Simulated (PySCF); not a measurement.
AlBr₂, SMILES [Br][Al+][Br], charge +1. Heavy atoms are numbered as in [Al+:1]([Br:2])[Br:3].

Coordinates come from a PBE-D3(BJ)/def2-TZVP optimisation. The multiplicity is an assumed one; other spin states were not compared. The isomer is the one that the SMILES or the coordinates give; other isomers of the formula were not compared.

Calculation: HF/def2-TZVPD (PySCF).

Mulliken values depend strongly on the basis, most of all with diffuse functions as here. ESP charges are fitted to the potential on shells at 1.4 to 2.0 van der Waals radii. Atomic charges (e), one atom of each kind:

| atom | Mulliken | IAO | meta-Löwdin | ESP fit |
|---|---|---|---|---|
| Al1 | 1.29 | 1.16 | [?] | 0.77 |
| Br2 | -0.15 | -0.08 | [?] | 0.12 |

Task: Complete the blanks. (The exact figures need the calculation; the answer reports its results.)

Result: 
- Al1, meta-Löwdin: 1.13
- Br2, meta-Löwdin: -0.06
